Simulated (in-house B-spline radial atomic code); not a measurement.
# Response and correlation of Rg51+

Closed shell [Kr] 4d10 4f14. Computed with a B-spline radial code for spherical atoms: Dirac-Hartree-Fock, relativistic RPA (time-dependent Dirac-Hartree-Fock) for the response and second-order many-body perturbation theory for correlation, no-pair Dirac-Coulomb Hamiltonian, finite nucleus.

The configuration is carried over from the isoelectronic series.

Command:
```bash
python run_mb.py task.json out
```
Settings (nuclear radius in fm, box in bohr, cutoff in hartree):
```
basis_form          2
Z                   111
core_configuration  [Kr] 4d10 4f14
rms_radius          6.05221
mass_number         282
speed_of_light      137.036
box_radius          1.907
lmax                7
intervals           55
virtual_cutoff      308025.0
```

Time taken, with all properties: 13 s on 1 thread of Arm Neoverse V2, with other jobs on the host.

```tsv
multipole (bohr³, bohr⁵, bohr⁷)	uncoupled	coupled RPA
dipole	0.0087453	0.0083158
quadrupole	0.00092527	?
octupole	0.00013818	0.00014713
```

Problem. What is the coupled quadrupole polarisability?

Solution. 0.00095372 atomic units, +3 % against the uncoupled value.

Problem. Which subshells carry the dipole polarisability?

Solution. 4f7/2 41.5 %, 4f5/2 29.7 %, 4d5/2 11.7 %.

Problem. What does the dipole shielding factor come to?

Solution. The dipole shielding factor is 0.542, against the exact N/Z = 60/111 = 0.541 of the non-relativistic theorem.

Dipole polarisability at imaginary frequency:

```csv
u (Eh),α(iu) (bohr³)
0,0.008316
18.7,0.007502
56.2,0.004432
112,0.002051
187,0.000964
375,0.0003012
750,8.594e-05
1870,1.515e-05
```

Problem. What dispersion coefficients follow for two such ions (the dispersion part alone)?

Solution. C6 = (3/π)∫α(iu)²du = 0.003175 hartree·bohr⁶ and C8 = 0.001749 hartree·bohr⁸.

Lowest J = 1 odd-parity excitations:

```csv
energy (eV),oscillator strength,leading channel,weight
979.76,0.132,4f5/2 → d3/2,0.889
992.54,0.652,4f7/2 → d5/2,0.889
1025,0.031,4f5/2 → d5/2,0.99
1152.7,0.491,4d3/2 → p1/2,0.995
1295.9,0.688,4d5/2 → p3/2,0.988
1393.3,0.00671,4f7/2 → g7/2,0.916
1409.7,0.619,4f7/2 → g9/2,0.506
1415.5,0.784,4p3/2 → s1/2,0.472
```

Second-order correlation energy by the highest angular momentum of the excited pair (hartree): s -0.05829, p -0.3451, d -0.7154, f -1.17, g -1.166, h -0.435, i -0.2054, k -0.1033.

Problem. What is the second-order correlation energy at the partial-wave limit?

Solution. The listed waves sum to -4.1986 hartree; extrapolating the increments as (l + 1/2)⁻⁴ gives -4.4098 hartree, -2 eV per electron.
